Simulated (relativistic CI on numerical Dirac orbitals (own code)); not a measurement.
## Slater and spin-orbit integrals, Pu9+

Computed by Dirac-Coulomb-Breit CI, orbitals from a KLI potential per configuration, model QED (radiative potential, 1s self-energy scaled to tabulated hydrogen-like ionisation energies), unscaled Slater integrals (own radial code, finite nucleus).

Slater integrals F^k, G^k are unscaled and averaged over j, outside the closed core [Xe] 4f14 5d10; ζ comes from projecting the Hamiltonian with its Breit term on Σ l·s of the shell.

- 5f3.6s2.6p2: F^2(5f,5f) = 93104, F^4(5f,5f) = 61905, F^6(5f,5f) = 45844, ζ(5f) = 2751.4, F^2(6p,6p) = 72016, F^2(5f,6p) = 67609, G^2(5f,6p) = 41194, G^4(5f,6p) = 31804, ζ(6p) = 79147 cm⁻¹; <r>(5f) = 1.097, <r^2>(5f) = 1.387, <r>(6p) = 1.501, <r^2>(6p) = 2.505 (bohr units).
- 5f.6s2.6p4: ζ(5f) = 3127.9, F^2(6p,6p) = 72929, F^2(5f,6p) = 68288, G^2(5f,6p) = 40506, G^4(5f,6p) = 31492, ζ(6p) = 82436 cm⁻¹; <r>(5f) = 1.071, <r^2>(5f) = 1.321, <r>(6p) = 1.481, <r^2>(6p) = 2.439 (bohr units).
- 5f5.6s2: F^2(5f,5f) = 90923, F^4(5f,5f) = 60326, F^6(5f,5f) = 44615, ζ(5f) = 2385.6 cm⁻¹; <r>(5f) = 1.122, <r^2>(5f) = 1.453 (bohr units).

Averages of the first 10 configurations, taken without configuration mixing, which lowers the lowest level and can move excited configurations by several eV; other configurations of the list can lie among them:

| Configuration | Parity | States | Average energy above the lowest level (eV) |
| --- | --- | --- | --- |
| 5f3.6s2.6p2 | odd | 5460 | 34.7 |
| 5f.6s2.6p4 | odd | 210 | 12.8 |
| 5f5.6s2 | odd | 2002 | 61.4 |
| 5f4.6s2.6p | odd | 6006 | 47.5 |
| 5f.6s2.6p3.6d | even | 2800 | 51.7 |
| 5f2.6s.6p4 | even | 2730 | 57.1 |
| 5f.6s2.6p3.7s | even | 560 | 65.3 |
| 5f2.6s2.6p2.7s | even | 2730 | 74.4 |
| 5f4.6s2.7s | even | 2002 | 96.5 |
| 5f.6s2.6p2.7s2 | odd | 210 | 120.1 |

Time and hardware: the run behind this took 1.5 s of wall time on one thread (processor not recorded).
